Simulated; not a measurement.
Kinetic energies: the exact non-interacting value of the Kohn-Sham orbitals and orbital-free approximations, as 100 (|E| - |E exact|)/|E exact|, negative where the magnitude is too small. Species: Tb4+ [Xe] 4f7; Rn [Rn]; Lr2+ [Rn] 5f14 7s1. Method: non-relativistic Kohn-Sham, exchange-only PBE, spin-polarised, spherical densities, point nucleus; computed with a radial shooting solver on a logarithmic mesh with Libxc functionals. Every spin shell is full or empty, so the densities are truly spherical. Functionals are evaluated on that one density, not self-consistently.

functional,Tb4+,Rn,Lr2+
exact (hartree),11223.0,21865.3,33555.7
Thomas-Fermi,-4.97,-4.49,-4.24
von Weizsacker,-61.89,-65.46,-67.50
TF + vW/9,-0.73,-0.66,-0.63
TF + vW/5,+2.65,+2.41,+2.26
LC94,-0.01,+0.04,+0.04
Thakkar,-0.74,-0.78,-0.84
LKT,+17.28,+15.49,+14.48
DePristo-Kress,-0.20,-0.19,-0.19
Ernzerhof,-0.49,-0.46,-0.45

Run times: 3 timed runs behind this took 0.23 to 0.34 s of wall time each, on one thread (processor not recorded).
